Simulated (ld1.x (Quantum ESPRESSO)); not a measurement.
**Pseudopotential generation for iron (Fe): RRKJ, PBEsol, scalar-relativistic.**

* Element: Fe (Z = 26)
* Generator: ld1.x (Quantum ESPRESSO) 7.5
* Type: norm-conserving RRKJ (Kleinman–Bylander form)
* Functional: PBEsol
* Relativity: scalar-relativistic
* Frozen core: [Ne] 3s2
* Valence charge: 14
* Reference configuration: 3p6 3d6 4s1 4p1
* Partial waves: 4s (bound): rc 1.95 bohr; 3p (bound): rc 1.05 bohr; 3d (bound): rc 1.80 bohr
* Local potential: all-electron potential smoothed inside 1.55 bohr (lloc = -1)
* Core correction: Bessel-smoothed model core inside 0.60 bohr
* rho0: 0.01

Occupied shells without a wave of their own: 4p. They enter only through the test configuration that unscreens the potential, and ld1.x also counts them in the model core charge.

All-electron outer shells of the reference configuration (PBEsol, scalar-relativistic, ld1.x):

```
shell  level (eV)  outermost node (bohr)  outermost maximum (bohr)
   2p     -699.64                      –                      0.18
   3s      -95.50                   0.33                      0.70
   3p      -61.66                   0.30                      0.72
   3d       -9.20                      –                      0.71
   4s       -6.37                   1.00                      2.38
   4p       -2.12                   1.10                      3.17
```

Is a potential produced?

No. ld1.x (Quantum ESPRESSO) 7.5 stopped with "compute_chi: n is too large": the Bessel-function wave could not be built (negative determinant in compute_phi), and the routine for χ then failed on it.

Timing: the run behind this lasted 0.11 s of wall time on one thread (processor not recorded).
